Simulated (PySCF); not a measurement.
## Frontier levels across methods

Species: C2H10BN.
Structure used (PBE0-D3(BJ)/def2-SVP), in Å, numbered top down from 1:
```xyz
14
C2H10BN angstrom
B      0.0079    1.3268   -0.7002
N      0.0386   -0.0033    0.2422
C      1.2251   -0.8268   -0.0146
C     -1.2022   -0.7784    0.1341
H      1.0571    1.9187   -0.4723
H     -0.0698    0.9133   -1.8529
H     -0.9820    1.9597   -0.3499
H      0.1043    0.3562    1.1960
H      2.1217   -0.2112    0.1235
H      1.1941   -1.1589   -1.0607
H      1.2573   -1.7030    0.6521
H     -1.1867   -1.6550    0.8008
H     -2.0500   -0.1285    0.3809
H     -1.3132   -1.1077   -0.9074
```

Basis pcSseg-2 throughout (PySCF), one geometry. Geometry: PBE0-D3(BJ)/def2-SVP; no solvent, vibrations or thermal averaging.

**Question.** How do the orbital energies, the gap and the dipole change with the method?

**Answer.** 
```tsv
method	kind	HOMO (eV)	LUMO (eV)	gap (eV)	μ (D)	SCF cycles
OPBE	GGA	-6.25	-0.60	5.64	5.11	14
BLYP	GGA	-6.27	-0.73	5.54	5.12	14
PBE	GGA	-6.34	-0.74	5.60	5.11	14
B97-D	GGA	-6.35	-0.59	5.76	5.13	14
LDA	LDA	-6.39	-0.86	5.53	5.09	13
KT2	GGA	-6.43	-0.72	5.71	5.02	14
KT3	GGA	-6.44	-0.88	5.56	5.05	14
BP86	GGA	-6.45	-0.59	5.86	5.12	14
B97-2	global hybrid	-7.43	0.05	7.48	5.17	12
B3LYP	global hybrid	-7.50	-0.29	7.21	5.18	12
PBE0	global hybrid	-7.68	0.02	7.70	5.17	12
mPW1PW91	global hybrid	-7.71	-0.01	7.71	5.18	12
BHandHLYP	global hybrid	-9.00	0.55	9.54	5.23	12
CAM-B3LYP	range-separated hybrid	-9.15	0.70	9.85	5.22	12
wB97X-D	range-separated hybrid	-9.62	1.72	11.35	5.26	12
LC-wPBE	range-separated hybrid	-10.54	1.84	12.39	5.26	12
HF	Hartree–Fock	-11.05	2.16	13.22	5.33	10
```

The HOMO spans 4.81 eV, from OPBE down to HF, and the gap runs from 5.53 eV (LDA) to 13.22 eV (HF). Over the methods OPBE (0 %), BLYP (0 %), PBE (0 %), B97-D (0 %), LDA (0 %), KT2 (0 %), KT3 (0 %), BP86 (0 %), B97-2 (21 %), B3LYP (20 %), PBE0 (25 %), mPW1PW91 (25 %), BHandHLYP (50 %), HF (100 %), a straight line through the gap against the share of exact exchange rises by 0.76 eV for each 10 % (correlation coefficient 0.999). The dipole ranges from 5.02 D (KT2) to 5.33 D (HF). This basis has no diffuse functions.

The vertical ΔSCF ionisation energy at PBE0/def2-SVPD is 10.14 eV; −ε(HOMO) comes closest to it with LC-wPBE (10.54 eV).

Timing: 18 timed runs behind this (inputs of 14 atoms) took 16 to 62 s of wall time each (median 43 s), on one thread of Arm Neoverse V1 or Arm Neoverse V2 (where recorded). For example: HF/pcSseg-2 NMR shielding, 16 s; LDA/pcSseg-2 NMR shielding, 33 s; B97-2/pcSseg-2 NMR shielding, 39 s; KT3/pcSseg-2 NMR shielding, 43 s; OPBE/pcSseg-2 NMR shielding, 43 s; LC-wPBE/pcSseg-2 NMR shielding, 62 s. This isn't a like-for-like benchmark. Some hosts were shared with other jobs, which can slow a run.
